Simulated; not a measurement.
Species: Po III. Configuration: [Hg] 6p(up 1.5, down 0.5) (fractional occupations, a model configuration). Calculated with a radial shooting solver on a logarithmic mesh with Libxc functionals: non-relativistic Kohn-Sham, PBEsol, spin-polarised, spherical densities, point nucleus; relativity is left out, which matters for an element this heavy.

Normalised radial functions P(r) = r R(r), r in bohr:

| r | 5d up |
|---|---|
| 0.002701 | 0.0001 |
| 0.003661 | 0.0003 |
| 0.004922 | 0.0007 |
| 0.00667 | 0.0016 |
| 0.00904 | 0.0036 |
| 0.01225 | 0.0083 |
| 0.0166 | 0.0182 |
| 0.02232 | 0.0379 |
| 0.03026 | 0.0759 |
| 0.041 | 0.1409 |
| 0.05557 | 0.2351 |
| 0.07471 | 0.3344 |
| 0.1013 | 0.3805 |
| 0.1372 | 0.2709 |
| 0.186 | -0.0438 |
| 0.2521 | -0.4251 |
| 0.3389 | -0.5469 |
| 0.4593 | -0.1878 |
| 0.6225 | 0.4853 |
| 0.8436 | 0.9918 |
| 1.134 | 1.0193 |
| 1.537 | 0.6884 |
| 2.083 | 0.3182 |
| 2.823 | 0.0963 |
| 3.826 | 0.0167 |
| 5.144 | 0.0015 |
| 6.972 | 0.0000 |

5d up: eigenvalue -55.531 eV, 2 radial nodes at r = 0.180, 0.503 bohr, <r> = 1.15 bohr, 90 % of the charge inside 1.71 bohr.

Timing: the run behind this took 0.24 s of wall time on one thread (processor not recorded).
